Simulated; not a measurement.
A set of 12 reactions (ligand exchange), with CCSD(T)/CBS values in kJ/mol:

```tsv
reaction	ΔE
`N[BH][SnH]([F])[Cl]` + CH₃NH₂ → `C[NH][SnH]([F])[Cl]` + `BN`	13.5
`O[Si](O)(F)N[SiH2]F` + HCl → `O[Si](O)(F)Cl` + `N[SiH2]F`	-19.5
`C[S][Al]([OH])[SiH3]` + H–F → `[OH][Al]([F])[SiH3]` + CH₃SH	-78.3
`CB(C)C[SiH3]` + `O[SiH3]` → `CB(C)O[SiH3]` + `C[SiH3]`	-119.4
`NB[SeH]` + HCl → `ClB[SeH]` + NH₃	30.3
`[SH][Mg][Cl]` + CH₃OH → `C[O][Mg][SH]` + HCl	79.0
`CS[SiH2]S` + `[SiH3]S` → `[SiH3]S[SiH2]S` + CH₃SH	-1.6
`O[SiH2][SiH]([SiH3])Cl` + `[OH][SnH]([F])[F]` → `[F][SnH]([F])[O][SiH3]` + `O[SiH2][SiH2]Cl`	-93.8
`O[SiH2][SiH]([SiH3])Cl` + CH₃OH → `CO[SiH]([SiH3])Cl` + `O[SiH3]`	-103.0
`BCC(B)O` + `CC[SeH]` → `B[Se]CC` + `BCCO`	-107.6
`[OH][Sn]([OH])([OH])[OH]` + HCl → `[OH][Sn]([OH])([OH])[Cl]` + H₂O	-61.9
`C[SiH2][Al]([CH3])[OH]` + CH₃OH → `C[O][Al]([CH3])[OH]` + `C[SiH3]`	-139.0
```

Computed with an electronic-structure code on PBE0-D4/def2-TZVP structures; ΔE is electronic, products minus reactants. CBS: MP2 limit from def2 TZ/QZ plus the TZ coupled-cluster correction, frozen cores. This one scheme is used for every species. DFT in def2-TZVPP. B3LYP here is the variant with VWN-RPA as its local correlation; programs differ in this. Elements past krypton have def2 core potentials. For Mg, Se, Sn outer-core shells are correlated without core-valence functions, which leaves a few kJ/mol of doubt a bond. Scalar relativity is left out up to krypton. One conformer a species, not always the lowest.

Give the mean, mean absolute and largest difference (level minus CCSD(T)/CBS, kJ/mol) for: PBE-D4, PBE0-D4, ωB97X-V, r2SCAN, PBE0, B3LYP, MP2/def2-TZVPP, SCS-MP2/def2-TZVPP, CCSD/def2-TZVPP, CCSD(T)/def2-TZVPP, HF/def2-QZVPP, MP2/def2-QZVPP, HF/CBS(def2), CCSD/CBS(def2). (Estimate.)

Computed: 
```json
{"level": "PBE-D4", "mean": "8.0", "mean absolute": "9.6", "largest": "32.0"}
{"level": "PBE0-D4", "mean": "6.5", "mean absolute": "8.0", "largest": "21.8"}
{"level": "ωB97X-V", "mean": "0.9", "mean absolute": "3.0", "largest": "-7.4"}
{"level": "r2SCAN", "mean": "1.1", "mean absolute": "3.6", "largest": "10.1"}
{"level": "PBE0", "mean": "5.4", "mean absolute": "7.4", "largest": "19.6"}
{"level": "B3LYP", "mean": "-1.6", "mean absolute": "5.4", "largest": "-18.7"}
{"level": "MP2/def2-TZVPP", "mean": "-2.5", "mean absolute": "3.1", "largest": "-9.9"}
{"level": "SCS-MP2/def2-TZVPP", "mean": "-3.9", "mean absolute": "5.1", "largest": "-13.4"}
{"level": "CCSD/def2-TZVPP", "mean": "-0.7", "mean absolute": "3.6", "largest": "-7.8"}
{"level": "CCSD(T)/def2-TZVPP", "mean": "0.3", "mean absolute": "1.7", "largest": "5.1"}
{"level": "HF/def2-QZVPP", "mean": "-9.1", "mean absolute": "15.0", "largest": "-33.5"}
{"level": "MP2/def2-QZVPP", "mean": "-3.0", "mean absolute": "3.5", "largest": "-9.8"}
{"level": "HF/CBS(def2)", "mean": "-9.3", "mean absolute": "15.1", "largest": "-33.9"}
{"level": "CCSD/CBS(def2)", "mean": "-0.9", "mean absolute": "2.0", "largest": "-5.1"}
```

The largest T1 diagnostic in the set is 0.015, for `[OH][SnH]([F])[F]` (customary mark 0.02).

CCSD(T)/CBS is a level of theory with its own doubt, and the functionals carry their triple-zeta basis error, so these figures describe this set and don't rank the functionals.

Wall times of runs on species here (2 to 16 atoms): PBE-D4/def2-TZVPP single point (39 runs), 0.2 to 7 s each on 2 to 4 threads, plus one NVIDIA H100 GPU for one of the runs; PBE0-D4/def2-TZVPP single point (39 runs), 0.15 to 12 s each on 2 to 4 threads, plus one NVIDIA H100 GPU for one of the runs; CCSD(T)/def2-QZVPP single point (8 runs), 0.75 to 87 s each on 2 to 4 threads, plus one NVIDIA H100 GPU for one of the runs; MP2/def2-QZVPP single point (30 runs), 2.6 to 50 s each on 2 to 4 threads, plus one NVIDIA H100 GPU for one of the runs; CCSD(T)/def2-TZVPP single point (39 runs), 0.25 s to 19 min each on 2 to 4 threads, plus one NVIDIA H100 GPU for 2 of the runs; PBE0-D4/def2-TZVP vibrational analysis (32 runs), 0.8 s to 5.7 min each on 2 to 4 threads. They ran on various AMD EPYC, Arm Neoverse and Intel Xeon processors (where recorded). Some hosts and some GPUs were shared, and the program was a development build.
